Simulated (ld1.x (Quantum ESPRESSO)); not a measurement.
**americium (Am) PAW: all-electron and pseudo phase curves**

americium, PAW, made with ld1.x (Quantum ESPRESSO) 7.5 (BP86, scalar-relativistic). Core [Xe] 4f14 5d10 5f7, reference 6s2 6p6 6d0 7s1 7p1. Waves: 6s (bound): rcut 2.45, rcutus 2.85 bohr; 7s (bound): rcut 2.45, rcutus 2.85 bohr; 6p (bound): rcut 2.50, rcutus 2.65 bohr; 7p (bound): rcut 2.50, rcutus 2.65 bohr; 6d (bound, empty): rcut 2.50, rcutus 2.95 bohr; 6d channel at 0.6 Ry: rcut 2.50, rcutus 2.95 bohr. Local part: all-electron potential smoothed inside 2.20 bohr (lloc = -1). Core correction: Bessel-smoothed model core inside 2.20 bohr. Augmentation charge: BESSEL, radius 2.75 bohr.

The phase is arctan(r·u′/u) with u = r·R(r), unwrapped; energies in Ry, scanned from -6 to 5 Ry. A pole is an energy at which the radial function vanishes at the test radius. The pseudo phase is shifted by a multiple of π to meet the all-electron one at the reference energy, and phase errors are pseudo minus all-electron; the curves can meet again beyond the range given. Levels narrower than the energy grid can be missing from the lists of poles.

| channel | radius (bohr) | reference energy (Ry) | poles, all-electron | poles, pseudo | unbroken range about the reference energy with phases within 0.05 rad | phase error 1 Ry above the reference energy (rad) |
| --- | --- | --- | --- | --- | --- | --- |
| s | 3.21 | -0.37 | -3.84, 1.63 | -3.84, 1.66 | below 3.8 | +0.002 |
| p | 3.21 | -0.13 | -1.68, 3.25 | -1.68, 3.28 | the whole range | +0.002 |
| d | 3.21 | -0.18 | 0.60 | 0.60 | below 2.4 | -0.000 |

The ghost test of this file was not conclusive. Its overlap operator is not positive definite in a basis up to 400 Ry (lowest eigenvalue p -0.03), so the file is unfit for use: the generalised eigenproblem breaks down once the basis is large enough, and its test numbers describe a broken file.

Phases in the p channel:

```tsv
E (Ry)	all-electron	pseudo
-6.00	1.435	1.435
-5.48	1.427	1.427
-4.96	1.418	1.418
-4.44	1.407	1.407
-3.92	1.393	1.393
-3.40	1.372	1.372
-2.88	1.340	1.340
-2.36	1.260	1.260
-1.84	-1.124	-1.124
-1.32	-1.733	-1.732
-0.80	-1.829	-1.829
-0.28	-1.947	-1.947
0.24	-2.210	-2.210
0.76	-3.170	-3.169
1.28	-4.212	-4.210
1.80	-4.496	-4.495
2.32	-4.610	-4.608
2.84	-4.675	-4.673
3.36	-4.722	-4.718
3.88	-4.761	-4.756
4.40	-4.802	-4.794
4.92	-4.853	-4.838
```

Cost: the run behind this took 4.7 s (wall time) on one thread (processor not recorded).
